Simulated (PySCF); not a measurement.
CoBr(CO)4, C4BrCoO4 (singlet state).
Geometry (PBE0-D3(BJ)/def2-SVP, Å), atoms numbered from 1 in this order:
```
atom  x, y, z in Å
Co1    0.0242   -0.0038    0.0936
Br2    0.1125    0.0200    2.4934
C3    -0.0203   -0.0195   -1.6666
O4    -0.0461   -0.0311   -2.8029
C5     1.8376   -0.0290    0.1849
O6     2.9681   -0.0488    0.2918
C7    -0.8830    1.5616    0.2587
O8    -1.4563    2.5296    0.4124
C9    -0.9120   -1.5495    0.2851
O10   -1.4998   -2.5061    0.4539
```

Jobs on this species (10 atoms, 118 electrons) with PySCF (density fitting). Hardware of each: one thread, AMD EPYC 7B13 (x86_64), no GPU, on a shared host. The host was shared with other jobs, so the times are rough. Peak memory is the resident size of the whole Python process, interpreter and libraries included.

Question: Rank these jobs by wall time, shortest first.
A. B3LYP/def2-SVPD; 15 singlets by full TDDFT, 4 Tamm–Dancoff triplets, polarisability, ΔSCF ions, density and orbital grids written; 247 basis functions
B. PBE0/pcSseg-1 (pcSseg-2 on Co); shieldings, charges and field gradients, density and orbital grids written; 250 basis functions
C. delta-SCF UKS SCAN, pcX-2 on the ionised atom (unc-x2c-TZVPall on a metal), pcseg-1 elsewhere, spin-free X2C; ΔSCF core ionisation, 3 holes; 234 basis functions
D. PBE0-D3(BJ)/def2-SVP, grid level 1; geometry optimisation from a GFN2-xTB start shaken at random; 175 basis functions

Answer: C (42 s), B (90 s), D (3.4 min), A (7.3 min).

All jobs:

```tsv
level and settings	work	basis functions	SCF cycles	wall time	peak memory
delta-SCF UKS SCAN, pcX-2 on the ionised atom (unc-x2c-TZVPall on a metal), pcseg-1 elsewhere, spin-free X2C	ΔSCF core ionisation, 3 holes	234	124	42 s	0.85 GiB
B3LYP/pcSseg-1 (pcSseg-2 on Co)	shieldings	250	32	59 s	1.4 GiB
PBE0/pcSseg-1 (pcSseg-2 on Co)	shieldings, charges and field gradients, density and orbital grids written	250	34	90 s	1.4 GiB
PBE/pcSseg-1 (pcSseg-2 on Co)	shieldings	250	61	2.9 min	1.2 GiB
PBE0-D3(BJ)/def2-SVP, grid level 1	geometry optimisation from a GFN2-xTB start shaken at random	175	106	3.4 min	0.93 GiB
B3LYP/def2-SVPD	15 singlets by full TDDFT, 4 Tamm–Dancoff triplets, polarisability, ΔSCF ions, density and orbital grids written	247	34	7.3 min	1.4 GiB
```

What do all jobs in the table cost together?

About 17 min; the longest takes about 43 % of that, and about 10 times as long as the shortest.
